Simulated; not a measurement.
Po IV, configuration [Hg] 6p1 (the NIST ground configuration). Method: scalar-relativistic Kohn-Sham, r2SCAN, spin-polarised, spherical densities, finite nucleus; open shells are filled with parallel spins first (spin-orbit coupling, left out, can overturn this in heavy ions); meta-GGA in the generalised Kohn-Sham scheme; Fermi nuclear charge, rms radius 5.5628 fm; computed with a radial shooting solver on a logarithmic mesh with Libxc functionals.

Unscreened Slater integrals over Kohn-Sham orbitals (cm^-1). They are taken over the spin-up orbitals.

\begin{tabular}{lr}
integral & value \\ \hline
F0(6p,6p) & 84154 \\
F2(6p,6p) & 46458 \\
F0(6p,6s) & 91251 \\
G1(6p,6s) & 58031 \\
F0(6p,5d) & 102150 \\
F2(6p,5d) & 34196 \\
G1(6p,5d) & 12613 \\
G3(6p,5d) & 11158 \\
F0(6p,5p) & 105100 \\
F2(6p,5p) & 27240 \\
G0(6p,5p) & 4829.8 \\
G2(6p,5p) & 6590.5 \\
F0(6s,6s) & 101660 \\
F0(6s,5d) & 119640 \\
G2(6s,5d) & 23997 \\
F0(6s,5p) & 124320 \\
G1(6s,5p) & 10147 \\
F0(5d,5d) & 169970 \\
F2(5d,5d) & 89417 \\
F4(5d,5d) & 60052 \\
F0(5d,5p) & 187830 \\
F2(5d,5p) & 96114 \\
G1(5d,5p) & 118060 \\
G3(5d,5p) & 73770 \\
F0(5p,5p) & 214020 \\
F2(5p,5p) & 115650 \\
\end{tabular}

Derived for the open shells (J is the average intra-shell exchange parameter used in DFT+U). 6p: J = F2/5 = 9292 cm^-1.

The run behind this took 0.36 s on one thread of Arm Neoverse N1. The host was shared with other jobs.
